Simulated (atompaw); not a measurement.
## osmium: PAW (atompaw) pseudisation with PBEsol, scalar-relativistic reference atom.

* Element: Os (Z = 76)
* Generator: atompaw 4.2.0.5
* Type: PAW
* Functional: PBEsol
* Relativity: scalar-relativistic
* Frozen core: [Kr] 4d10 4f14
* Valence charge: 16
* Reference configuration: 5s2 5p6 5d6 6s2 6p0
* Partial waves: 5s (bound): rc 1.10 bohr; 6s (bound): rc 1.75 bohr; 5p (bound): rc 1.45 bohr; 6p (bound, empty): rc 1.85 bohr; 5d (bound): rc 2.80 bohr; 5d channel at -0.15 Ry: rc 2.80 bohr
* Local potential: ultrasoft scheme with l = 3 at 0 Ry, radius 2.20 bohr
* Core correction: smooth core density matched at 1.95 bohr
* Augmentation charge: sinc compensation charge, radius 2.35 bohr; PAW radius 2.80 bohr; waves and projectors: modrrkj vanderbiltortho

(1) Is a potential produced?

## Answers

(1) No. atompaw 4.2.0.5 stopped with "atompaw: The overlap operator has at least one negative eigenvalue!": the overlap operator built from these waves and projectors is not positive definite.

Cost: the atompaw run behind this lasted 27 s of wall time on one thread (processor not recorded).
